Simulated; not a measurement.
Reactions of C2H6GeSe, SMILES `[CH3][GeH2][CH]=[Se]`.

Calculated with an electronic-structure code (gas phase, PBE0-D4/def2-TZVP geometries, no zero-point term in ΔE). CBS: MP2 limit from def2 TZ/QZ plus the TZ coupled-cluster correction, frozen cores. This one scheme is used for every species, atoms too. DFT in def2-TZVPP. B3LYP here is the variant with VWN-RPA as its local correlation; programs differ in this. No spin–orbit coupling; open shells (•) take unrestricted orbitals. Spin–orbit coupling would lower the free atoms: a little for C; clearly for Ge, Se. Bonds to Ge, Se are less sure, by a few kJ/mol each and by 10 to 20 or more in all where they break to atoms, as the def2 sets lack core-valence functions. Scalar relativity is left out up to krypton. One conformer a species, not always the lowest. Close contacts that the SMILES don't draw, and that count in the energies: O···B 1.68 Å in `BCO`.

| reaction | CCSD(T)/CBS(def2) (kcal/mol) |
| --- | --- |
| `[CH3][GeH2][CH]=[Se]` + CH₃OH → `C[O][GeH2][CH3]` + `C=[Se]` | -7.7 |
| `[CH3][GeH2][CH]=[Se]` + `C[SeH]` → `[CH3][GeH2][Se]C` + `C=[Se]` | ? |
| `[CH3][GeH2][CH]=[Se]` + `CBO` → `CBOC=[Se]` + `[CH3][GeH3]` | 11.6 |
| `[CH3][GeH2][CH]=[Se]` + `C#CO` → `C#COC` + `[GeH3][CH]=[Se]` | 19.0 |
| `[CH3][GeH2][CH]=[Se]` → `C=[Se]` + `[CH3][GeH]` | 39.0 |
| `[CH3][GeH2][CH]=[Se]` + H₂ → `[CH3][GeH3]` + `C=[Se]` | -4.7 |
| `[CH3][GeH2][CH]=[Se]` + `BCO` → `BCOC` + `[GeH3][CH]=[Se]` | 18.8 |
| `[CH3][GeH2][CH]=[Se]` → `CC=[Se]` + `[GeH2]` | ? |
| `[CH3][GeH2][CH]=[Se]` + H₂ → `[GeH3][CH]=[Se]` + CH₄ | ? |
| `[CH3][GeH2][CH]=[Se]` → 2 C• + Ge• + 6 H• + Se• | 793.8 |

Problem. Fill in the missing values. (Estimate.)

Solution. The program gave: `[CH3][GeH2][CH]=[Se]` + `C[SeH]` → `[CH3][GeH2][Se]C` + `C=[Se]`: -15.3 kcal/mol; `[CH3][GeH2][CH]=[Se]` → `CC=[Se]` + `[GeH2]`: +41.9 kcal/mol; `[CH3][GeH2][CH]=[Se]` + H₂ → `[GeH3][CH]=[Se]` + CH₄: -7.1 kcal/mol.

Largest T1 diagnostic: 0.017, for `CBOC=[Se]`.

Wall times of runs on species here (2 to 12 atoms): PBE0-D4/def2-TZVPP single point (19 runs), 0.05 to 8.5 s each on 2 to 4 threads; PBE0-D4/def2-TZVP relaxation (19 runs), 0.15 to 59 s each on 2 to 4 threads; CCSD(T)/def2-TZVPP single point (19 runs), 0.1 s to 4.6 min each on 2 to 4 threads, plus one NVIDIA H100 GPU for one of the runs; PBE0-D4/def2-TZVP vibrational analysis (16 runs), 0.15 s to 7.1 min each on 2 to 4 threads. They ran on various AMD EPYC, Arm Neoverse and Intel Xeon processors (where recorded). Some hosts and some GPUs were shared with other jobs. The program was a development build.
